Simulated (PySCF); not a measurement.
# What settings do to a single point of La(MeCOO)3

The sound run of La(MeCOO)3 (singlet) uses PySCF 2.14.0, RKS B3LYP, La lcecp-1-SVP with ECP46, O def2-SVP, C def2-SVP, H def2-SVP; non-relativistic Hamiltonian with scalar-relativistic core potentials where named; density fitting; no spin-orbit coupling, grid (50, 194), threshold 1e-8 Eh and 55 cycles, at the relaxed geometry:

```xyz
22

La    0.0000    0.0000   -0.0005
O     2.2176    0.0000    1.0861
O     2.2157    0.0000   -1.1186
C     2.8539    0.0000   -0.0186
C     4.3603    0.0000   -0.0072
H     4.7628    0.0000   -1.0273
H     4.7169    0.8845    0.5429
H     4.7169   -0.8845    0.5429
O    -1.1088    1.9205    1.0861
O    -1.1079    1.9189   -1.1186
C    -1.4270    2.4716   -0.0187
C    -2.1801    3.7761   -0.0072
H    -2.3814    4.1247   -1.0273
H    -3.1244    3.6427    0.5429
H    -1.5925    4.5272    0.5429
O    -1.1088   -1.9205    1.0861
O    -1.1079   -1.9189   -1.1186
C    -1.4270   -2.4716   -0.0187
C    -2.1801   -3.7761   -0.0072
H    -2.3814   -4.1247   -1.0273
H    -1.5925   -4.5272    0.5429
H    -3.1244   -3.6427    0.5429
```

There La1 has a Mulliken charge of 1.27 e and the dipole about the centre of mass is 0.26 D. Each run below changes one thing and starts from free metal ions and neutral atoms unless it says otherwise; with 55 cycles, smearing, a level shift and second-order steps follow where DIIS fails, and their cycles count. Energy shifts count from the sound run. On f atoms grids over 110 angular points are at least (60, 302).

(1) One further run converged with energy shift (eV) 8.50, largest force component (eV/Å) 6.31, charge on La1 (e) 1.42, dipole about the centre of mass (D) 0.24. Which change was it?
A. threshold 1e-05
B. O2 put 1.1 Å from La1, limit 78 cycles
C. all coordinates × 1.12

(2) And the other changes listed?

Unsound on purpose, so not properties of the compound: O2 put 1.1 Å from La1, limit 78 cycles.

Forces carry noise of the integration grid, about 0.01 to 0.03 eV/Å.

No frequency check is given that shows the relaxed geometry to be a minimum.

Answers

(1) C.

(2) 
| change | outcome | cycles | energy shift (eV) | largest force component (eV/Å) | charge on La1 (e) | dipole about the centre of mass (D) |
| --- | --- | --- | --- | --- | --- | --- |
| threshold 1e-05 | converged | 8 | 0.0000 | 0.01 | 1.27 | 0.26 |
| O2 put 1.1 Å from La1, limit 78 cycles | converged | 18 | 58.43 | 218.62 | 0.57 | 3.07 |

Run times: 5 timed runs behind this (inputs of 22 atoms) needed 26 s to 3.5 min of wall time each (median 29 s), on 4 threads of Arm Neoverse V1. The hosts were shared with other jobs, which can slow a run.
